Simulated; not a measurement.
`[CH3][AlH][SiH2][AlH2]` + `F[SiH](F)Cl` → `[CH3][AlH][SiH2]Cl` + `F[SiH](F)[AlH2]`  (redistribution)

Program: an electronic-structure code. Geometries: PBE0-D4/def2-TZVP. ΔE: electronic, gas phase. CCSD(T)/CBS adds triple-zeta CCSD(T) − MP2 to the extrapolated MP2 energy (def2 sets, frozen cores). Functionals use def2-TZVPP. Each species was taken in one conformer, which may not be the lowest.

```json
{"species": "`[CH3][AlH][SiH2][AlH2]`", "B2PLYP energy (Eh)": "-816.87762"}
{"species": "`F[SiH](F)Cl`", "B2PLYP energy (Eh)": "-949.93678"}
{"species": "`[CH3][AlH][SiH2]Cl`", "B2PLYP energy (Eh)": "-1033.51200"}
{"species": "`F[SiH](F)[AlH2]`", "B2PLYP energy (Eh)": "-733.28329"}
```

Question: Work out ΔE.

Answer: ΔE = (-1033.51200) + (-733.28329) − (-816.87762) − (-949.93678) = 0.01911 Eh = +12.0 kcal/mol. CCSD(T)/CBS gives +12.7 kcal/mol.

Largest T1 diagnostic among the species: 0.013.

In def2-TZVPP, CCSD(T) changes the Hartree–Fock value by +3.9 kcal/mol (the triples alone add +0.7 kcal/mol) and MP2 changes it by +4.1 kcal/mol.

Wall-clock times of runs on species here: PBE0-D4/def2-TZVP vibrational analysis (3 runs), 52 s to 5.8 min each. They ran on 2 threads of AMD EPYC or Intel Xeon at 2.5 GHz (where recorded). Some shared hosts; development build.
